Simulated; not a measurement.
Results of a calculation; reference values are marked as such.
Species: Lv I. Configuration: [Rn] 5f14 6d8 7s2 7p4 6f2 (a chosen configuration; the ground configuration is not known). Code: a radial shooting solver on a logarithmic mesh with Libxc functionals. Model: scalar-relativistic Kohn-Sham, LDA (Slater exchange, Perdew-Zunger correlation), spin-unpolarised, spherical densities, point nucleus.

Radial electron density D(r) = 4 pi r^2 rho(r):

r (bohr)   D(r) (e/bohr)
0.0007405          70.55
0.000883           82.08
0.001061           95.46
0.001266           109.4
0.001509           124.1
0.001814           139.8
0.002163           154.5
0.002579           167.9
0.0031             179.5
0.003697           187.0
0.004444           190.0
0.005299           187.7
0.006319           180.5
0.007595           169.7
0.009057           159.3
0.0108             153.3
0.01298            156.6
0.01548            171.6
0.01846            196.5
0.02219            225.4
0.02646            244.1
0.03155            244.3
0.03792            224.9
0.04522            201.6
0.05392            194.6
0.06481            213.9
0.07729            240.5
0.09216            243.6
0.1108             211.1
0.1321             176.3
0.1588             173.9
0.1893             192.0
0.2258             184.2
0.2714             136.1
0.3236             92.55
0.3859             81.15
0.4638             84.29
0.5531             75.21
0.6595             56.01
0.7928             38.94
0.9453             28.57
1.127              20.77
1.355              14.01
1.616              9.321
1.927              6.246
2.316              4.051
2.762              2.473
3.293              1.322
3.958             0.5976
4.72              0.2849
5.673             0.1811
6.765             0.1612
8.067             0.1559
9.697             0.1425
11.56             0.1161
13.79            0.07933
16.57            0.04130
19.76            0.01625
23.57           0.004476
28.33          0.0007630

D(r) has 5 maxima, at r = 0.00448, 0.0289, 0.0858, 0.200, 0.460 bohr, and minima at 0.0112, 0.0518, 0.145, 0.380 bohr, inside which lie 1.76, 10.38, 30.13, 62.94 electrons.

Cost: the run behind this took 0.37 s of wall time on one thread of Arm Neoverse N1. The host was shared with other jobs, which can slow a run.
